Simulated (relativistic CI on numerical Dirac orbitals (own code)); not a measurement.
Sg LXIII: sensitivity of the levels to the model

Base calculation: Dirac-Coulomb-Breit CI, orbitals from a KLI potential per configuration, QED by a radiative potential, unscaled Slater integrals.

Configuration list (outside the closed core [Ar] 3d10): 4s²4p⁶4d⁸, 4s²4p⁶4d⁷4f, 4s²4p⁵4d⁹, 4s²4p⁵4d⁸4f, 4s4p⁶4d⁹, 4s4p⁶4d⁸4f, 4s²4p⁶4d⁷5s, 4s²4p⁶4d⁶4f5s, 4s²4p⁶4d⁷5p, 4s²4p⁵4d⁸5s, 4s²4p⁶4d⁷5f, 4s²4p⁶4d⁶5s5p, 4p⁶4d⁹4f, 4s²4p⁶4d⁷6p, 4s4p⁶4d⁸5p, 4p⁶4d⁹5p, 4p⁶4d¹⁰, 4p⁵4d¹⁰4f, 4p⁶4d⁹5s, 4p⁵4d¹⁰5s, 4p⁵4d⁹4f5s. Double excitations out of closed p, d and f shells are left out; levels of such configurations are missing from the list, as are those of other unlisted configurations, and high levels can miss mixing partners.

The lowest level and the first level of each name with at least 55 % of one term (blank where a level has no safe partner in the second run):

| Level | Base (eV) | Shift (eV) |
| --- | --- | --- |
| 4s²4p⁶4d⁸ ³F4 | 0.000 | 0.000 |
| 4s²4p⁶4d⁸ ³F3 | 113.572 | -113.572 |
| 4s²4p⁶4d⁸ ³P1 | 123.269 | -113.958 |
| 4s²4p⁶4d⁸ ¹G4 | 123.346 | -111.144 |
| 4s²4p⁶4d⁸ ³F2 | 232.293 |  |
| 4s²4p⁶4d⁷4f ³D°1 | 354.741 |  |
| 4s²4p⁶4d⁷4f ³P°0 | 362.312 |  |
| 4s²4p⁵4d⁹ ³F°4 | 428.554 | -143.487 |
| 4s²4p⁶4d⁷4f ⁵D°0 | 462.900 |  |

At this charge energies of transitions that change n are usually good to better than 1 %, and those within a shell (Δn = 0) to a few per cent.

(1) One thing was changed in a second run, which moved the levels as shown. Which?
A. non-relativistic limit
B. one mean potential for all configurations
C. Breit term removed
D. configuration mixing switched off
E. QED terms removed
F. P86 correlation estimate

Answers

(1) A. Non-relativistic limit. Without relativity the fine structure collapses and s electrons lose their extra binding.

LS names give the leading component of a level, which can be under half, so a name can repeat, a term be missing and a line seem to break the LS rules.

Cost: of two timed runs behind this, the shorter needed 1.1 s of wall time and the longer 2 s, on one thread of Intel Xeon 6975P-C (Granite Rapids). The hosts were shared, so the times are rough.
